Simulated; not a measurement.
Born–Oppenheimer molecular dynamics of CH$_{4}$OSSi (8 atoms, charge 0, multiplicity 1). It starts at the highest image of a converged band. Of that band: Neighbouring images differ by up to 2.0 eV, so the band resolves the path poorly. A vibrational analysis at the climbing image gives one clearly imaginary mode, 1666i cm⁻¹: a first-order saddle point.

Level of theory: RKS BHLYP-D4/def2-SVPD.

| Item | Value |
| --- | --- |
| ensemble | NVE (velocity Verlet) |
| time step | 0.5 fs |
| steps asked | 200 |
| starting velocities drawn for | 100 K |
| seed | 4253 |

First frame:

```xyz
8
Properties=species:S:1:pos:R:3
C -0.157 1.190 0.141
Si 0.466 -0.370 -0.677
O 0.217 -1.838 0.495
S -1.031 -1.903 -0.704
H 0.671 1.766 0.562
H -0.678 1.823 -0.583
H -0.857 0.920 0.935
H 1.369 -1.587 -0.169
```

Q: How far do the bonds stretch over the last three quarters of this one trajectory? (Pairs bonded in most of those frames.)

A: 
```csv
bond,mean (Å),spread (Å),shortest,longest
C1–Si2,1.858,0.053,1.78,1.96
C1–H5,1.101,0.021,1.06,1.14
C1–H6,1.106,0.013,1.08,1.14
C1–H7,1.101,0.018,1.07,1.15
Si2–O3,1.671,0.080,1.52,1.82
Si2–S4,2.120,0.035,2.07,2.17
Si2–H8,1.552,0.120,1.33,1.76
O3–S4,1.856,0.137,1.61,2.06
```

Mean temperature of the second half: 1885 K. The conserved energy stayed within 0.45 meV per atom of its start (net change -0.22 meV per atom), so the integration is sound. The system heated up, since it started high on the potential surface and ran downhill. A run of 0.1 ps of so small a system gives no equilibrium averages. The orbitals stay closed-shell, which can raise the energy where a bond breaks towards radicals; this wasn't checked here.

Time of the run: 4.6 min on 2 threads of AMD EPYC 9B45 (Zen 5), on a shared host, peak memory 0.31 GiB.
